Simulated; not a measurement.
The uranium ion U18+, 74 electrons, occupied as [Xe] 4f14 5d6 (the NIST ground configuration). Calculated with a radial shooting solver on a logarithmic mesh with Libxc functionals: Dirac Kohn-Sham, PBE, spin-unpolarised, spherical densities, finite nucleus; open shells fill j = l - 1/2 first; Fermi nuclear charge, rms radius 5.8571 fm.

Normalised radial functions P(r) = r R(r) (large component), r in bohr:

r           4f5/2   4f7/2    5d3/2
0.0006267  0.0000  0.0000   0.0000
0.0007179  0.0000  0.0000   0.0000
0.000816   0.0000  0.0000   0.0001
0.0009349  0.0000  0.0000   0.0001
0.001071   0.0000  0.0000   0.0001
0.001227   0.0000  0.0000   0.0001
0.001395   0.0000  0.0000   0.0002
0.001598   0.0000  0.0000   0.0002
0.001831   0.0000  0.0000   0.0003
0.002097   0.0000  0.0000   0.0004
0.002384   0.0000  0.0000   0.0005
0.002731   0.0000  0.0000   0.0007
0.003129   0.0000  0.0000   0.0010
0.003585   0.0000  0.0000   0.0013
0.004074   0.0000  0.0000   0.0018
0.004668   0.0000  0.0000   0.0025
0.005348   0.0001  0.0000   0.0034
0.006127   0.0001  0.0001   0.0047
0.006963   0.0001  0.0001   0.0064
0.007978   0.0002  0.0001   0.0088
0.00914    0.0003  0.0002   0.0121
0.01047    0.0005  0.0004   0.0167
0.012      0.0008  0.0006   0.0229
0.01363    0.0013  0.0010   0.0307
0.01562    0.0021  0.0017   0.0418
0.0179     0.0033  0.0027   0.0566
0.0205     0.0053  0.0044   0.0760
0.0233     0.0081  0.0069   0.0995
0.0267     0.0127  0.0110   0.1310
0.03059    0.0198  0.0174   0.1702
0.03505    0.0305  0.0271   0.2176
0.03983    0.0454  0.0408   0.2695
0.04563    0.0684  0.0621   0.3311
0.05228    0.1016  0.0933   0.3960
0.0599     0.1487  0.1378   0.4585
0.06808    0.2094  0.1955   0.5077
0.07799    0.2954  0.2779   0.5391
0.08936    0.4078  0.3864   0.5361
0.1024     0.5493  0.5240   0.4854
0.1164     0.7094  0.6806   0.3850
0.1333     0.9044  0.8728   0.2190
0.1527     1.1160  1.0831  -0.0002
0.175      1.3291  1.2968  -0.2504
0.2005     1.5230  1.4938  -0.4940
0.2278     1.6668  1.6429  -0.6745
0.261      1.7563  1.7401  -0.7671
0.2991     1.7632  1.7563  -0.7192
0.3426     1.6810  1.6834  -0.5161
0.3894     1.5279  1.5383  -0.1986
0.4461     1.3031  1.3198   0.2251
0.5111     1.0421  1.0621   0.6646
0.5856     0.7767  0.7971   1.0374
0.6656     0.5485  0.5669   1.2646
0.7625     0.3481  0.3626   1.3366
0.8736     0.1999  0.2101   1.2374
1.001      0.1024  0.1087   1.0117
1.138      0.0485  0.0520   0.7466
1.303      0.0190  0.0206   0.4759
1.493      0.0063  0.0069   0.2628
1.711      0.0017  0.0019   0.1233
1.944      0.0004  0.0005   0.0511
2.228      0.0001  0.0001   0.0164
2.552      0.0000  0.0000   0.0041

4f5/2: eigenvalue -730.08 eV, 0 radial nodes, <r> = 0.349 bohr, 90 % of the charge inside 0.539 bohr. 4f7/2: eigenvalue -718.86 eV, 0 radial nodes, <r> = 0.354 bohr, 90 % of the charge inside 0.547 bohr. 5d3/2: eigenvalue -427.35 eV, 2 radial nodes at r = 0.153, 0.416 bohr, <r> = 0.794 bohr, 90 % of the charge inside 1.13 bohr.

The run behind this took 0.17 s of wall time on one thread (processor not recorded).
